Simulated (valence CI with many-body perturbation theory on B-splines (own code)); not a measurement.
# Level structure of Ds105+

Computed by configuration interaction combined with many-body perturbation theory (CI+MBPT): three valence electrons over a frozen Dirac-Fock core [He], a basis of 11 s, 11 p, 10 d, 8 f, 5 g, 2 h functions for each j, with the one-electron correlation potential Σ1 (screened to all orders), the two-electron term Σ2, the three-electron term Σ3, Breit, model QED; selected single and double excitations, second order for the rest, scaled by the run's own slope (own B-spline code, finite nucleus).

The last digits are not significant, and no measured levels were compared; by estimate large intervals hold to a few tenths of a per cent, small ones and those within an open d or f shell to about a per cent.

Levels 46 to 90 of 205, with energies above the lowest level, (2s^2 2p1/2) J=1/2. "Leading %" is the weight of the configuration and term that name the level; weights of strongly mixed levels are sums over their largest components and can fall short. In the jj column 3d3/2^4 stands for four electrons in 3d with j = 3/2. Lifetimes count E1, E2, E3, M1 and M2 decay at the calculated energies, and are blank where another channel may lead or the interval is too uncertain; long ones can be off by a factor of two.

| No. | Configuration | Term | J | E (× 10³ cm⁻¹) | Leading % | Leading jj | Lifetime | Second component |
| --- | --- | --- | --- | --- | --- | --- | --- | --- |
| 46 | 2s.2p.4s | 4P° | 1/2 | 318820 | 81 | 2s 2p1/2 4s (100 %) | 676 as | 18 % 2s.2p.4s 2P° |
| 47 | 2s.2p.4s | 4P° | 3/2 | 319110 | 56 | 2s 2p1/2 4s (100 %) | 650 as | 44 % 2s.2p.4s 2P° |
| 48 | 2s.2p.4p | 4D | 1/2 | 319200 | 69 | 2s 2p1/2 4p1/2 (100 %) | 655 as | 21 % 2s.2p.4p 2P |
| 49 | 2s.2p.4s | 2P° | 1/2 | 319260 | 92 | 2s 2p1/2 4s (100 %) | 717 as | 8 % 2s.2p.4s 4P° |
| 50 | 2s.2p.4p | 4D | 3/2 | 319480 | 38 | 2s 2p1/2 4p1/2 (100 %) | 452 as | 36 % 2s.2p.4p 2D |
| 51 | 2s.2p.4p | 4P | 1/2 | 319720 | 42 | 2s 2p1/2 4p1/2 (100 %) | 656 as | 31 % 2s.2p.4p 2S |
| 52 | 2s.2p.3s | 4P° | 5/2 | 323310 | 100 | 2s 2p3/2 3s (100 %) | 630 as |  |
| 53 | 2p2.4s | 4P | 1/2 | 323380 | 44 | 2p1/2^2 4s (98 %) | 732 as | 32 % 2p2.4s 2S |
| 54 | 2p2.4p | 2P° | 1/2 | 323720 | 48 | 2p1/2^2 4p1/2 (98 %) | 343 as | 37 % 2p2.4p 4D° |
| 55 | 2s.2p.3s | 2P° | 3/2 | 323760 | 73 | 2s 2p3/2 3s (100 %) | 343 as | 27 % 2s.2p.3s 4P° |
| 56 | 2s.2p.3p | 2D | 5/2 | 324630 | 44 | 2s 2p3/2 3p1/2 (99 %) | 290 as | 38 % 2s.2p.3p 4D |
| 57 | 2s.2p.3p | 4P | 3/2 | 324690 | 45 | 2s 2p3/2 3p1/2 (100 %) | 709 as | 28 % 2s.2p.3p 4S |
| 58 | 2s.2p.3s | 2P° | 1/2 | 324770 | 89 | 2s 2p3/2 3s (100 %) | 252 as | 11 % 2s.2p.3s 4P° |
| 59 | 2s.2p.3s | 2P° | 3/2 | 324940 | 83 | 2s 2p3/2 3s (99 %) | 429 as | 17 % 2s.2p.3s 4P° |
| 60 | 2s.2p.3p | 2P | 1/2 | 325950 | 45 | 2s 2p3/2 3p1/2 (98 %) | 227 as | 22 % 2s.2p.3p 2S |
| 61 | 2s.2p.3p | 2D | 3/2 | 325960 | 59 | 2s 2p3/2 3p1/2 (98 %) | 305 as | 19 % 2s.2p.3p 2P |
| 62 | 2s2.4p | 2P° | 3/2 | 327030 | 98 | 2s^2 4p3/2 (98 %) | 3.91 fs |  |
| 63 | 2s2.4d | 2D | 3/2 | 327300 | 98 | 2s^2 4d3/2 (98 %) | 230 as |  |
| 64 | 2p2.3s | 4P | 3/2 | 327380 | 88 | 2p1/2 2p3/2 3s (99 %) | 513 as | 8 % 2p2.3s 2P |
| 65 | 2p2.3s | 2D | 5/2 | 327450 | 66 | 2p1/2 2p3/2 3s (99 %) | 474 as | 34 % 2p2.3s 4P |
| 66 | 2p2.3s | 2P | 1/2 | 327510 | 65 | 2p1/2 2p3/2 3s (97 %) | 286 as | 32 % 2p2.3s 4P |
| 67 | 2p2.3s | 2D | 3/2 | 327570 | 62 | 2p1/2 2p3/2 3s (98 %) | 300 as | 36 % 2p2.3s 2P |
| 68 | 2p2.3p | 4P° | 1/2 | 328110 | 50 | 2p1/2 2p3/2 3p1/2 (100 %) | 165 as | 28 % 2p2.3p 4D° |
| 69 | 2p2.3p | 4D° | 3/2 | 328120 | 52 | 2p1/2 2p3/2 3p1/2 (100 %) | 164 as | 24 % 2p2.3p 2D° |
| 70 | 2p2.3p | 2F° | 5/2 | 328150 | 51 | 2p1/2 2p3/2 3p1/2 (100 %) | 164 as | 30 % 2p2.3p 2D° |
| 71 | 2p2.3p | 2P° | 3/2 | 329160 | 44 | 2p1/2 2p3/2 3p1/2 (99 %) | 162 as | 22 % 2p2.3p 2D° |
| 72 | 2s.2p.4p | 4P | 3/2 | 329450 | 32 | 2s 2p1/2 4p3/2 (100 %) | 1.93 fs | 26 % 2s.2p.4p 4D |
| 73 | 2s2.4d | 2D | 5/2 | 329510 | 95 | 2s^2 4d5/2 (95 %) | 288 as |  |
| 74 | 2s2.4f | 2F° | 5/2 | 329620 | 98 | 2s^2 4f5/2 (98 %) | 516 as |  |
| 75 | 2s.2p.4d | 4F° | 3/2 | 329680 | 57 | 2s 2p1/2 4d3/2 (100 %) | 461 as | 16 % 2s.2p.4d 2D° |
| 76 | 2s.2p.4p | 2D | 5/2 | 329770 | 44 | 2s 2p1/2 4p3/2 (97 %) | 2.61 fs | 38 % 2s.2p.4p 4D |
| 77 | 2s.2p.4p | 2D | 3/2 | 329790 | 41 | 2s 2p1/2 4p3/2 (99 %) | 1.04 fs | 26 % 2s.2p.4p 2P |
| 78 | 2s.2p.4p | 2P | 1/2 | 329800 | 44 | 2s 2p1/2 4p3/2 (99 %) | 778 as | 21 % 2s.2p.4p 2S |
| 79 | 2s.2p.4d | 2F° | 5/2 | 329970 | 40 | 2s 2p1/2 4d3/2 (100 %) | 929 as | 35 % 2s.2p.4d 4F° |
| 80 | 2s.2p.4d | 2D° | 3/2 | 330030 | 29 | 2s 2p1/2 4d3/2 (100 %) | 225 as | 22 % 2s.2p.4d 2P° |
| 81 | 2s.2p.4d | 4D° | 1/2 | 330060 | 51 | 2s 2p1/2 4d3/2 (100 %) | 180 as | 44 % 2s.2p.4d 2P° |
| 82 | 2s2.4f | 2F° | 7/2 | 330640 | 98 | 2s^2 4f7/2 (98 %) | 553 as |  |
| 83 | 2s.2p.4d | 4D° | 5/2 | 331910 | 28 | 2s 2p1/2 4d5/2 (100 %) | 280 as | 26 % 2s.2p.4d 4P° |
| 84 | 2s.2p.4f | 4G | 5/2 | 331990 | 42 | 2s 2p1/2 4f5/2 (100 %) | 519 as | 19 % 2s.2p.4f 2D |
| 85 | 2s.2p.4d | 2F° | 7/2 | 332200 | 44 | 2s 2p1/2 4d5/2 (100 %) | 285 as | 34 % 2s.2p.4d 4F° |
| 86 | 2s.2p.4d | 2F° | 5/2 | 332250 | 36 | 2s 2p1/2 4d5/2 (100 %) | 278 as | 30 % 2s.2p.4d 2D° |
| 87 | 2s.2p.4d | 2P° | 3/2 | 332270 | 40 | 2s 2p1/2 4d5/2 (100 %) | 277 as | 29 % 2s.2p.4d 2D° |
| 88 | 2s.2p.4f | 2G | 7/2 | 332300 | 42 | 2s 2p1/2 4f5/2 (100 %) | 529 as | 31 % 2s.2p.4f 4G |
| 89 | 2s.2p.4f | 4G | 5/2 | 332320 | 32 | 2s 2p1/2 4f5/2 (100 %) | 515 as | 31 % 2s.2p.4f 2F |
| 90 | 2s.2p.4f | 4F | 3/2 | 332330 | 45 | 2s 2p1/2 4f5/2 (100 %) | 507 as | 44 % 2s.2p.4f 2D |

The run behind this took 1.8 min (wall time) on one thread of Arm Neoverse V1. The host was shared with other jobs, which can slow a run.
